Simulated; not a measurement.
Minus the highest occupied eigenvalue as an estimate of the ionisation energy, Nd20+ to Nd39+. The LB94 potential has the -1/r tail that LDA and GGA lack but no energy functional. Calculated with a radial shooting solver on a logarithmic mesh with Libxc functionals: non-relativistic Kohn-Sham, LB94 model potential, spin-polarised, spherical densities, point nucleus; open shells are filled with parallel spins first (spin-orbit coupling, left out, can overturn this in heavy ions); relativity is left out, which matters for an element this heavy.

species,configuration,HOMO,-e(HOMO) (eV),<r> (bohr),"IE, NIST (eV)",kind
Nd20+,[Kr] 4d4,4d up,602.58,0.617,602,theory
Nd21+,[Kr] 4d3,4d up,639.22,0.609,638,theory
Nd22+,[Kr] 4d2,4d up,676.48,0.601,678,theory
Nd23+,[Kr] 4d1,4d up,714.39,0.594,714,theory
Nd24+,[Kr],4p,855.47,0.586,859,theory
Nd25+,[Ar] 3d10 4s2 4p5,4p down,894.54,0.580,896,theory
Nd26+,[Ar] 3d10 4s2 4p4,4p down,934.16,0.575,939,theory
Nd27+,[Ar] 3d10 4s2 4p3,4p up,977.86,0.572,978,theory
Nd28+,[Ar] 3d10 4s2 4p2,4p up,1018.4,0.566,1049,theory
Nd29+,[Ar] 3d10 4s2 4p1,4p up,1059.4,0.561,1092,theory
Nd30+,[Ar] 3d10 4s2,4s,1159.7,0.555,1191,theory
Nd31+,[Ar] 3d10 4s1,4s up,1202.7,0.551,1238.4,semi-emp.
Nd32+,[Ar] 3d10,3d,2131.5,0.235,2134,theory
Nd33+,[Ar] 3d9,3d down,2225.1,0.233,2224,theory
Nd34+,[Ar] 3d8,3d down,2319.9,0.231,2321,theory
Nd35+,[Ar] 3d7,3d down,2416.0,0.228,2425,theory
Nd36+,[Ar] 3d6,3d down,2513.1,0.226,2525,theory
Nd37+,[Ar] 3d5,3d up,2632.7,0.223,2627,theory
Nd38+,[Ar] 3d4,3d up,2734.2,0.221,2758,theory
Nd39+,[Ar] 3d3,3d up,2836.9,0.219,2861,theory

Reference values: NIST Atomic Spectra Database (exp. = measured, semi-emp. = semi-empirical, theory = theoretical value adopted there). Relativity is left out here, which matters for elements this heavy. Open shells are spherical and high-spin; term and fine-structure splittings are not resolved. For the highly charged ions the gap to NIST does not measure LB94 alone. Relativity, which these runs lack, binds the s electron of Nd31+ more strongly by about 19 eV (Dirac minus Schroedinger energy of a one-electron ion with the same level; inner penetration adds to it), while NIST minus -e(HOMO) is 35.701 eV. Steps in the NIST column where removal passes from j = l + 1/2 to j = l - 1/2 have no counterpart in these runs.

Cost: 20 timed runs behind this took 0.14 to 0.3 s of wall time each (median 0.19 s), on one thread (processor not recorded).
